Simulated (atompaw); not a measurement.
Cutoff test, nickel, PAW (atompaw)

Ni (Z = 28), PAW, made with atompaw 4.2.0.5 (PBE, scalar-relativistic). Core [Ne], reference 3s2 3p6 3d8 4s1.75 4p0.25. Waves: 3s (bound); 4s (bound); 3p (bound); 4p (bound); 3d (bound); 3d channel at 0.55 Ry. Local part: ultrasoft scheme with l = 3 at 0 Ry, radius 1.65 bohr. Core correction: smooth core density matched at 1.65 bohr. Augmentation charge: sinc compensation charge, radius 1.25 bohr; PAW radius 1.70 bohr; waves and projectors: bloechl.

The pseudo-atom Hamiltonian at the reference potential is diagonalised in spherical Bessel functions j_l(qr) that vanish at 20 bohr, with q² up to the cutoff. All-electron valence levels (Ry): 3s -8.2023, 4s -0.4404, 3p -5.2867, 4p -0.1092, 3d -0.6911.

Q: How do the lowest levels (Ry) of each channel move with the cutoff, and are there ghosts?

A:

```csv
cutoff (Ry),s #1,s #2,s #3,p #1,p #2,d #1,d #2,f #1,Σ f·Δε (mRy)
8,-6.9492,-0.2930,-0.0004,-3.2195,-0.0400,0.0440,0.1230,0.0984,21065.7
18,-8.0163,-0.4079,-0.0112,-4.8431,-0.0733,-0.2562,0.0490,0.0984,6578.6
30,-8.1787,-0.4365,-0.0136,-5.2032,-0.0950,-0.5741,0.0475,0.0984,1494.2
50,-8.2019,-0.4403,-0.0139,-5.2820,-0.1080,-0.6846,0.0472,0.0984,81.2
70,-8.2023,-0.4404,-0.0139,-5.2864,-0.1091,-0.6906,0.0472,0.0984,5.7
110,-8.2023,-0.4404,-0.0139,-5.2867,-0.1092,-0.6911,0.0472,0.0984,0.0
400,-8.2023,-0.4404,-0.0139,-5.2867,-0.1092,-0.6911,0.0472,0.0984,0.0
```

Result: no extra level below or beside the all-electron valence levels (s, p, d, f tested); 10 mRy is reached at 70 Ry and 1 mRy at 90 Ry.

Timing: the atompaw run behind this needed 5.2 s of wall time on one thread (processor not recorded).
